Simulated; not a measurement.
Reaction (ligand exchange at a B–C bond): `B/C=C(\F)Cl` + `N[SiH]([SiH3])S` → `BN[SiH]([SiH3])S` + `C=C(F)Cl`

Isolated molecules relaxed with PBE0-D4/def2-TZVP; ΔE leaves out vibrations. CCSD(T)/CBS adds triple-zeta CCSD(T) − MP2 to the extrapolated MP2 energy (def2 sets, frozen cores). Functionals use def2-TZVPP. B3LYP here is the variant with VWN-RPA as its local correlation; programs differ in this. One conformer a species, not always the lowest.

```json
{"level": "r2SCAN-D4", "ΔE (kJ/mol)": "-98.9", "difference from CCSD(T)/CBS": "8.7"}
{"level": "PBE0-D4", "ΔE (kJ/mol)": "-102.1", "difference from CCSD(T)/CBS": "5.5"}
{"level": "ωB97X-V", "ΔE (kJ/mol)": "-105.4", "difference from CCSD(T)/CBS": "2.2"}
{"level": "ωB97M-V", "ΔE (kJ/mol)": "-107.2", "difference from CCSD(T)/CBS": "0.4"}
{"level": "B2PLYP", "ΔE (kJ/mol)": "-103.4", "difference from CCSD(T)/CBS": "4.2"}
{"level": "r2SCAN", "ΔE (kJ/mol)": "-98.2", "difference from CCSD(T)/CBS": "9.4"}
{"level": "B3LYP", "ΔE (kJ/mol)": "-100.6", "difference from CCSD(T)/CBS": "7.0"}
{"level": "CCSD(T)/def2-TZVPP", "ΔE (kJ/mol)": "-109.4", "difference from CCSD(T)/CBS": "-1.8"}
{"level": "MP2/def2-QZVPP", "ΔE (kJ/mol)": "-105.4", "difference from CCSD(T)/CBS": "2.2"}
{"level": "HF/CBS(def2)", "ΔE (kJ/mol)": "-100.8", "difference from CCSD(T)/CBS": "6.8"}
{"level": "CCSD(T)/CBS", "ΔE (kJ/mol)": "-107.6", "difference from CCSD(T)/CBS": "0"}
```

Largest T1 diagnostic among the species: 0.013.

The D4 term adds −3.7 kJ/mol with B3LYP and −2.2 kJ/mol with PBE0; it sums over pairs of atoms, weighted by their polarisabilities, and B3LYP, whose exchange is more repulsive, gets the larger term. In def2-TZVPP, CCSD(T) changes the Hartree–Fock value by −8.2 kJ/mol (the triples alone add −0.2 kJ/mol) and MP2 changes it by −5.4 kJ/mol.

CCSD(T)/CBS has its own doubt, a few kJ/mol and more with outer-core shells, so smaller differences from it don't rank the levels.

Wall-clock times of runs on species here (6 to 13 atoms): PBE0-D4/def2-TZVPP single point (4 runs), 2.8 to 4.3 s each; B97M-V/def2-TZVPP single point (3 runs), 7 to 8.5 s each; wB97X-V/def2-TZVPP single point (4 runs), 7 to 11 s each; MP2/def2-QZVPP single point (4 runs), 20 to 30 s each; PBE0-D4/def2-TZVP relaxation (4 runs), 24 to 55 s each; PBE0-D4/def2-TZVP vibrational analysis (3 runs), 73 s to 2.2 min each. They ran on 2 to 4 threads of Arm Neoverse V2 or Intel Xeon Platinum 8375C (where recorded). Some hosts were shared, and the program was a development build.
